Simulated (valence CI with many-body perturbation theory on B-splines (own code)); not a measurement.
## Level structure of Es36+

Computed by configuration interaction combined with many-body perturbation theory (CI+MBPT): three valence electrons over a frozen Dirac-Fock core [Kr] 4d10 4f14, radial functions for each j: 9 s, 9 p, 8 d, 6 f, 3 g, 1 h, with the one-electron correlation potential Σ1, the two-electron term Σ2, the three-electron term Σ3, Breit, model QED; selected CI, second order for the rest, scaled by the run's own slope (own B-spline code, finite nucleus).

No measured spectrum was set against this ion. As an estimate, large intervals hold to a few tenths of a per cent, small ones and those within an open d or f shell to about a per cent. The list stops below the first excitations out of the core.

Levels 1 to 7 of 7, with energies above the lowest level, (5s^2 5p1/2) J=1/2. "Leading %" is the weight of the configuration and term that name the level; weights of strongly mixed levels are sums over their largest components and can fall short, so below about 35 % the name and the second component can differ from the true leading terms, or belong to a minority configuration. In the jj column 3d3/2^4 stands for four electrons in 3d with j = 3/2.

| No. | Configuration | Term | J | E (cm⁻¹) | Leading % | g | Second component | Leading jj |
| --- | --- | --- | --- | --- | --- | --- | --- | --- |
| 1 | 5s2.5p | 2P° | 1/2 | 0 | 100 | 0.661 |  | 5s^2 5p1/2 (100 %) |
| 2 | 5s.5p2 | 4P | 1/2 | 665100 | 52 | 2.112 | 31 % 5s.5p2 2S | 5s 5p1/2^2 (99 %) |
| 3 | 5s2.5p | 2P° | 3/2 | 951230 | 99 | 1.331 |  | 5s^2 5p3/2 (99 %) |
| 4 | 5s.5p2 | 4P | 3/2 | 1538300 | 89 | 1.642 | 8 % 5s.5p2 2D | 5s 5p1/2 5p3/2 (100 %) |
| 5 | 5s.5p2 | 2D | 5/2 | 1587700 | 62 | 1.347 | 38 % 5s.5p2 4P | 5s 5p1/2 5p3/2 (99 %) |
| 6 | 5s.5p2 | 2D | 3/2 | 1650500 | 60 | 1.008 | 35 % 5s.5p2 2P | 5s 5p1/2 5p3/2 (97 %) |
| 7 | 5s.5p2 | 2P | 1/2 | 1656600 | 69 | 1.274 | 30 % 5s.5p2 4P | 5s 5p1/2 5p3/2 (99 %) |

The ionisation energy to 5s2 1S_0 of the next ion comes out as 1366.5 eV (NIST: 1360 ± 70 eV (theoretical)). All 7 levels together are meant to be complete up to 1968100 cm⁻¹.

The run behind this took 73 s of wall time on one thread of Arm Neoverse V2. The host was shared with other jobs.
